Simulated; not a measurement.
The numbers below are computed, except where a source is named.
Task: The mean radii <r> (bohr) of the occupied orbitals of an atom or ion are listed with their occupations. Level of theory: scalar-relativistic Kohn-Sham, PBEsol, spin-polarised, spherical densities, finite nucleus; Fermi nuclear charge, rms radius of each element as measured or else 0.836 A^(1/3) + 0.57 fm (a radial shooting solver on a logarithmic mesh with Libxc functionals).

| orbital | occ. | <r> |
|---|---|---|
| 1s | 2 | 0.01481 |
| 2s | 2 | 0.06224 |
| 2p | 6 | 0.05719 |
| 3s | 2 | 0.1605 |
| 3p | 6 | 0.1635 |
| 3d | 10 | 0.1484 |
| 4s | 2 | 0.3503 |
| 4p | 6 | 0.3751 |
| 4d | 10 | 0.3913 |
| 4f | 14 | 0.3968 |
| 5s | 2 | 0.7484 |
| 5p | 6 | 0.8437 |
| 5d | 10 | 1.012 |
| 6s | 2 | 1.597 |

Name the element and its charge. Open shells, if any, are filled with parallel spins first.

Result: Z = 87, francium, charge +7: Fr7+ in [Hg]. The 1s radius gives Z: for a bare nucleus <r> = (2 gamma + 1)/(2Z) with gamma = sqrt(1 - (Z/c)^2), 0.01463 bohr for Z = 87, and screening makes it slightly larger (0.01481 here). The occupations add up to 80, and the charge is Z minus that.

Timing: the calculation behind this took 0.29 s (wall time) on one thread (processor not recorded).
